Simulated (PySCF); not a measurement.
Species: `CC[P@@H](=O)CCP(C)C`. The columns A, B, C and D hold Mulliken, IAO, Hirshfeld and ESP-fitted charges (e) of one PBE0/pcSseg-1 density (PySCF), in a shuffled order. Coordinates in Å (GFN2-xTB); the density's dipole moment is (3.25, 3.37, 1.30) D.

```csv
atom,x,y,z,A,B,C,D
C1,-3.486,-0.120,0.301,-0.280,-0.504,-0.114,-0.417
C2,-2.224,0.326,-0.422,-0.511,-0.315,-0.114,-0.513
P3,-1.255,-1.171,-0.837,+0.792,+0.920,+0.399,+1.408
O4,-2.008,-2.181,-1.587,-0.622,-0.666,-0.415,-0.940
C5,0.261,-0.652,-1.724,-0.440,-0.697,-0.114,-0.515
C6,0.997,0.528,-1.117,-0.414,+0.056,-0.114,-0.435
P7,1.092,0.391,0.735,+0.154,+0.042,+0.173,+0.483
C8,2.240,1.810,1.023,-0.462,-0.662,-0.165,-0.609
C9,2.324,-0.980,0.859,-0.456,-0.733,-0.166,-0.611
H10,-3.228,-0.623,1.232,+0.120,+0.120,+0.042,+0.141
H11,-4.036,-0.824,-0.323,+0.141,+0.175,+0.044,+0.159
H12,-4.129,0.728,0.529,+0.124,+0.169,+0.044,+0.146
H13,-2.475,0.817,-1.367,+0.155,+0.168,+0.047,+0.150
H14,-1.637,1.008,0.193,+0.170,+0.101,+0.030,+0.152
H15,-0.816,-1.630,0.403,+0.031,-0.050,-0.016,-0.104
H16,0.893,-1.545,-1.763,+0.165,+0.234,+0.050,+0.157
H17,-0.062,-0.448,-2.752,+0.170,+0.195,+0.053,+0.164
H18,0.460,1.455,-1.337,+0.156,+0.069,+0.040,+0.145
H19,2.004,0.614,-1.539,+0.148,+0.084,+0.038,+0.136
H20,1.722,2.740,0.797,+0.144,+0.196,+0.044,+0.156
H21,2.524,1.822,2.074,+0.147,+0.233,+0.044,+0.157
H22,3.135,1.731,0.407,+0.130,+0.180,+0.040,+0.139
H23,3.167,-0.814,0.189,+0.134,+0.223,+0.040,+0.139
H24,2.681,-1.031,1.886,+0.150,+0.255,+0.046,+0.159
H25,1.844,-1.927,0.617,+0.151,+0.207,+0.043,+0.154
```

Task: Which column most likely holds the ESP-fitted charges?

Result: B. Σ q r misses the density's dipole by 0.12 D (B), 1.67 D (C), 2.32 D (A), 2.79 D (D). Charges fitted to the outside potential are the only set here that is tied to the molecule's multipoles.

Task: And the Hirshfeld charges?

Result: C. The mean sizes are 0.097 e (C), 0.255 e (A), 0.290 e (B), 0.332 e (D), and Hirshfeld charges are commonly the smallest of these schemes.

As computed, A = Mulliken, B = ESP-fitted, C = Hirshfeld, D = IAO. Hydrogens on carbon: Mulliken +0.12 to +0.17, ESP-fitted +0.07 to +0.26, Hirshfeld +0.03 to +0.05, IAO +0.14 to +0.16 e.

The Mulliken scheme gives each basis function's population to the atom it is centred on and halves the overlap population of two atoms between them. The ESP scheme is a least-squares fit of atom-centred charges to the potential on four shells outside the van der Waals surface, with the total charge fixed.

The structure is a single GFN2-xTB conformer in the gas phase; no vibrational or solvent corrections.

The values belong to the conformer `[CH3:1][CH2:2][P@@H:3](=[O:4])[CH2:5][CH2:6][P:7]([CH3:8])[CH3:9]`: C1–C2–P3–O4 54°, C2–P3–C5–C6 45°, P3–C5–C6–P7 43°, C5–C6–P7–C8 172°.

The PBE0/pcSseg-1 NMR shielding run behind this (25 atoms in its input) took 2.2 min of wall time on one thread (processor not recorded).
